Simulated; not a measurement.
`[AlH2][SiH2][ZnH]` + HCl → `Cl[SiH2][ZnH]` + `[AlH3]` at 500 K and 1 bar (cleavage of the Si–Al bond).

Gas-phase electronic energies from the program, PBE0-D4/def2-TZVP geometries. CCSD(T)/CBS adds triple-zeta CCSD(T) − MP2 to the extrapolated MP2 energy (def2 sets, frozen cores). This one scheme is used for every species. Scalar relativity is left out up to krypton.

```json
{"species": "`[AlH2][SiH2][ZnH]`", "CCSD(T)/CBS energy (Eh)": "-2312.44185", "H − E (kJ/mol)": "139.8", "S (J/(mol·K))": "414.6"}
{"species": "HCl", "CCSD(T)/CBS energy (Eh)": "-460.38127", "H − E (kJ/mol)": "32.5", "S (J/(mol·K))": "201.9"}
{"species": "`Cl[SiH2][ZnH]`", "CCSD(T)/CBS energy (Eh)": "-2529.06736", "H − E (kJ/mol)": "99.5", "S (J/(mol·K))": "366.2"}
{"species": "`[AlH3]`", "CCSD(T)/CBS energy (Eh)": "-243.78045", "H − E (kJ/mol)": "68.7", "S (J/(mol·K))": "232.2"}
```

H − E and S are ideal-gas, rigid-rotor, harmonic terms from PBE0-D4/def2-TZVP. 1 Eh = 2625.50 kJ/mol, R = 8.31446 J/(mol·K).

Task: By hand: ΔE, ΔH, ΔS and ΔG.

Result: ΔE = (-2529.06736) + (-243.78045) − (-2312.44185) − (-460.38127) = -0.02469 Eh = -64.8 kJ/mol. Δ(H − E) = 99.5 + 68.7 − 139.8 − 32.5 = -4.1, so ΔH = -68.9 kJ/mol. ΔS = 366.2 + 232.2 − 414.6 − 201.9 = -18.1 J/(mol·K). ΔG = -68.9 − 500 × (-18.1)/1000 = -59.9 kJ/mol.

Task: By hand: the equilibrium constant, and the temperature at which ΔG would vanish if ΔH and ΔS stayed fixed.

Result: log₁₀ K = −ΔG/(RT ln 10) = 6.3. ΔG = 0 at ΔH/ΔS = 3807 K, far beyond where these terms or the molecules hold.

ΔH outweighs TΔS. A doubt of 5 kJ/mol in ΔE shifts log₁₀ K by 0.5 here. These are equilibria of isolated gas molecules and say nothing of rates. Largest T1 diagnostic: 0.015 (customary marks: 0.02 for closed shells, 0.045 for open ones).

Wall times of runs on species here (2 to 8 atoms): PBE0-D4/def2-TZVP relaxation (4 runs), 0.65 to 20 s each; PBE0-D4/def2-TZVP vibrational analysis (4 runs), 1.5 to 93 s each. They ran on 2 to 4 threads of AMD EPYC 7B13 or virtual AMD Turin (where recorded). Some hosts were shared, so the times are rough. The program was a development build.
